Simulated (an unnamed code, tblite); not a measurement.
Spin states of Nb(NEt)Cl3 (C₂H₅Cl₃NNb), each relaxed with B3LYP-D4/def2-SVP in the unnamed code. Electronic energies in the gas phase.

In the def2 sets Nb takes a core potential; there is no spin–orbit coupling. The xTB rows come from tblite.

Singlet geometry:

```csv
atom,x (Å),y (Å),z (Å)
Nb1,0.3995,1.3209,1.6575
N2,0.1697,0.5981,0.0991
C3,-0.0339,-0.0500,-1.1609
C4,-0.4427,-1.5150,-0.9960
H5,-0.8080,0.5071,-1.7200
H6,0.8989,0.0275,-1.7492
H7,-0.5906,-1.9816,-1.9825
H8,0.3349,-2.0780,-0.4577
H9,-1.3822,-1.5956,-0.4283
Cl10,0.9805,3.5290,1.2820
Cl11,2.0921,0.1233,2.6847
Cl12,-1.6182,1.1143,2.7714
```

Triplet geometry:

```xyz
12

Nb    0.195    2.061   -0.694
N    -0.317    0.212   -0.640
C    -0.566   -1.143   -0.391
C     0.105   -1.542    0.951
H    -1.654   -1.337   -0.313
H    -0.149   -1.777   -1.198
H    -0.095   -2.607    1.141
H     1.192   -1.383    0.899
H    -0.304   -0.945    1.778
Cl   -0.366    3.594   -2.342
Cl    2.519    1.980   -0.541
Cl   -0.559    2.888    1.351
```

Run but left out: HF/STO-3G (singlet: restricted singlet, unstable in another Hartree–Fock run and untested here); HF/def2-TZVP, MP2/def2-TZVP (singlet: restricted singlet, unstable towards broken spin symmetry).

Only these spin states were relaxed.

| level | triplet − singlet (kcal/mol) | lowest of these |
| --- | --- | --- |
| GFN2-xTB | 56.7 | singlet |
| PBE-D4/def2-TZVP | 68.4 | singlet |
| r2SCAN-D4/def2-TZVP | 64.9 | singlet |
| ωB97M-V/def2-TZVP | 64.1 | singlet |

**Question.** Estimate the rows for GFN1-xTB, revPBE-D4/def2-TZVP, PBE0-D4/def2-TZVP.

**Answer.** 
```tsv
level	triplet − singlet (kcal/mol)	lowest of these
GFN1-xTB	48.0	singlet
revPBE-D4/def2-TZVP	67.5	singlet
PBE0-D4/def2-TZVP	63.8	singlet
```

The xTB methods have no spin-polarisation term.

**Question.** How do the metal–ligand distances follow the spin state?

**Answer.** 
```csv
state,donor atoms,mean metal–ligand distance (Å),range (Å),Mulliken spin on the metal (PBE0)
singlet,4,2.169,1.73–2.31,0
triplet,4,2.225,1.92–2.33,0.94
```

⟨S²⟩ at PBE0-D4/def2-TZVP: singlet 0.00 (pure 0.00), triplet 2.01 (pure 2.00).

Cost: timed runs behind this (inputs of 12 atoms), wall time on Arm Neoverse V2. Among them: PBE-D4/def2-TZVP single point in the unnamed code (2 runs), 3.6 to 17 s each on 4 threads; r2SCAN-D4/def2-TZVP single point in the unnamed code (2 runs), 7 to 36 s each on 4 threads; wB97M-V/def2-TZVP single point in the unnamed code (2 runs), 16 to 93 s each on 4 threads. The times give a sense of scale, and aren't a controlled comparison. The hosts were shared, so the times are rough. The unnamed code was a development build.
